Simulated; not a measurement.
Problem. These are the eigenvalues of the occupied orbitals of an atom or ion with whole-number occupations (eV). Calculated with a radial shooting solver on a logarithmic mesh with Libxc functionals: Dirac Kohn-Sham, PBE, spin-unpolarised, spherical densities, finite nucleus; Fermi nuclear charge, rms radius of each element as measured or else 0.836 A^(1/3) + 0.57 fm.

1s1/2: -180679.2
2s1/2: -38570.76
2p1/2: -37608.48
2p3/2: -28323.69
3s1/2: -12386.43
3p1/2: -11928.49
3p3/2: -9666.118
3d3/2: -8961.307
3d5/2: -8560.312
4s1/2: -5298.215
4p1/2: -5083.876
4p3/2: -4355.372
4d3/2: -4030.677
4d5/2: -3901.010
5s1/2: -2828.801
5p1/2: -2724.483
5p3/2: -2434.267

Which element is it, and in what charge state? The configuration may be excited. Open shells, if any, are shared by 2j + 1.

Solution. Z = 109, meitnerium, charge +55: Mt55+ in [Xe]. The list shows which subshells hold electrons but not how many an open one holds; the 1s level, -6639.8 hartree, gives Z - s = 115.2 by -(Z - s)^2/2, which with screening and relativity narrows Z to a few neighbours, and the depths of the outer levels then fix element, charge and occupations together.

Time and hardware: the run behind this took 0.17 s on one thread (processor not recorded).
